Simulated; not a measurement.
## Worked example: the barrier

An elementary step of CH6Cl2OSi, singlet (SiH₂Cl₂ ([Cl][SiH2][Cl]) + CH₄O ([CH3][OH]) → CH₄Cl₂OSi ([CH3][O][SiH]([Cl])[Cl]) + H₂; bonds formed: Si1–O7, H2–H6; bonds broken: Si1–H2, H6–O7). “Start” is the structure reached by relaxing down from the saddle towards the reactants; PBE0-D4/def2-TZVP structures. The saddle:

```
11
angstrom
Si 0.1045 -1.0100 -0.7258
H 1.3250 -1.3794 0.3852
Cl 1.2956 -1.8346 -2.2003
Cl -1.1728 -2.2943 0.2703
H -0.8677 -0.3020 -1.5940
H 1.1079 -0.3585 0.7072
O 0.4986 0.4817 0.1979
C -0.4035 1.4856 0.6612
H -1.1245 1.6822 -0.1334
H -0.9271 1.1400 1.5535
H 0.1640 2.3892 0.8781
```

Computed with an electronic-structure code (basis: def2-TZVPP and def2-QZVPP); correlated methods freeze the cores.

Energies in eV:

| quantity | saddle | start |
| --- | --- | --- |
| Hartree–Fock, triple zeta (X = 3) | -36034.76393 | -36036.96524 |
| Hartree–Fock, quadruple zeta (X = 4) | -36035.86757 | -36038.05905 |
| MP2 correlation, X = 3 | -26.15357 | -25.43278 |
| MP2 correlation, X = 4 | -28.38167 | -27.65483 |
| CCSD(T) correlation, X = 3 | -28.79673 | -28.17067 |

Question: Work out the barrier at the basis limit: extrapolate Hartree–Fock as E(X) = E∞ + A exp(−7.88 √X) and the MP2 correlation as E(X) = E∞ + B X^−2.97 (the exponents that Neese and Valeev fitted for def2-TZVPP and QZVPP), then add CCSD(T) − MP2 in triple zeta.

Answer: Each step is linear, so take the differences first (saddle − start): Hartree–Fock 2.20131 (X = 3) and 2.19148 (X = 4); MP2 correlation -0.72079 and -0.72684; CCSD(T) correlation -0.62606.
Two points give E∞ = E(4) + w [E(4) − E(3)], with w = 1/(exp(7.88 (2 − √3)) − 1) = 0.1377 for Hartree–Fock and w = 1/((4/3)^2.97 − 1) = 0.7407 for the correlation.
Hartree–Fock: 2.19148 + 0.1377 × (-0.00983) = 2.1901 eV.
MP2 correlation: -0.72684 + 0.7407 × (-0.00605) = -0.7313 eV.
CCSD(T) − MP2: -0.62606 − (-0.72079) = 0.0947 eV.
Sum: 2.1901 + (-0.7313) + 0.0947 = 1.5535 eV, or 35.82 kcal/mol. Plain CCSD(T) in triple zeta gives 1.5753 eV, so the larger basis shifts the result by -0.0218 eV.

No T1 diagnostic of these runs exceeds 0.011.

Labels in which every atom is bracketed show which atoms are joined, not bond orders.

For scale, one of the runs: CCSD(T)/def2-TZVPP, 272 basis functions, launched by `dft run in.yaml --threads 8 --pin off --events-out ev --progress --plain --max-ram 19148MiB`. Hardware: 8 CPU threads of an Intel Xeon 6975P-C, shared host. Wall time 34 s; peak host memory 7.5 GiB.
